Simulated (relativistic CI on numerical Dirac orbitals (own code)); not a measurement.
Calculated at this level of theory: Dirac-Coulomb-Breit CI, KLI orbitals optimised for each configuration, model QED (radiative potential, 1s self-energy scaled to tabulated hydrogen-like ionisation energies), unscaled Slater integrals (own radial code, finite nucleus).

The strongest absorption lines from the ground level of an ion, among the configurations computed and to levels below about 1850 eV (vacuum wavelength in nm, gf): 1.0549 (0.96), 1.0664 (0.85), 1.0706 (1.2), 1.1101 (0.046), 1.1607 (0.21), 2.3540 (0.83), 2.3771 (0.4), 2.5447 (0.052).

Problem. Which ion is it?
A. Ra LXXII
B. Fm LXXXIV
C. Pb LXVI
D. Os LX

Solution. A. Ra LXXII has 17 electrons and the ground level 3s²3p⁵ ²P°3/2; the strongest line goes to 3s²3p⁴3d ²D5/2. The pattern of lines fixes the number of electrons, and along that sequence the line energies rise steadily with the charge (about as its square where n changes within one kind of shell, about linearly where n is kept but much faster in heavy ions where fine structure, which grows about as Z⁴, sets the gap, and irregularly where shells cross), which fixes Z. Configurations outside the model, such as inner-shell arrays, can give stronger lines. At this charge energies of transitions that change n are usually good to better than 1 %, and those within a shell (Δn = 0) to a few per cent.

LS names give the leading component of a level, which can be under half, so a name can repeat, a term be missing and a line seem to break the LS rules.

The run behind this took 1.4 s of wall time on one thread of Arm Neoverse V1. The host was shared, so the time is rough.
